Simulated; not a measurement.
Two isomers of C8H16: A = `C[C@@H]1CCC[C@@H](C)C1`, B = `C[C@@H]1CCCC[C@@H]1C`.

Calculated with an electronic-structure code (gas phase, PBE0-D4/def2-TZVP geometries, no zero-point term in ΔE). CBS: MP2 limit from def2 TZ/QZ plus the TZ coupled-cluster correction, frozen cores. Functionals use def2-TZVPP. B3LYP here is the variant with VWN-RPA as its local correlation; programs differ in this.

Q: Which isomer does CCSD(T)/CBS put lower? Give the gap. (Estimate.)

A: the program gave: A, by 0.8 kcal/mol.

Q: Give E(B) − E(A) in kcal/mol with B3LYP-D4, BLYP-D4, CCSD/def2-TZVPP, HF/def2-TZVPP, PBE0-D4, B3LYP, CCSD(T)/def2-TZVPP. (Estimate.)

A: Computed: B3LYP-D4 0.8, BLYP-D4 0.8, CCSD/def2-TZVPP 0.9, HF/def2-TZVPP 1.5, PBE0-D4 0.8, B3LYP 1.3, CCSD(T)/def2-TZVPP 0.8. None reverses the order clearly.

Largest T1 diagnostic: 0.009.

Leaving LDA and LC-ωPBE aside and taking each functional with its dispersion term where it has one, the values, not all of them listed here, spread over 0.4 kcal/mol, from revPBE-D4 to B2PLYP. In def2-TZVPP, CCSD(T) changes the Hartree–Fock value by −0.7 kcal/mol (the triples alone add −0.1 kcal/mol) and MP2 changes it by −0.8 kcal/mol.

Wall times of runs on species here (24 atoms): LC-wPBE/def2-TZVPP single point (2 runs), 3.4 to 6 s each; CCSD(T)/def2-TZVPP single point (2 runs), 26 to 30 s each. They ran on one NVIDIA H100 GPU, with 4 threads of AMD EPYC 7R13. The hosts and some GPUs were shared, so the times are rough. The program was a development build.
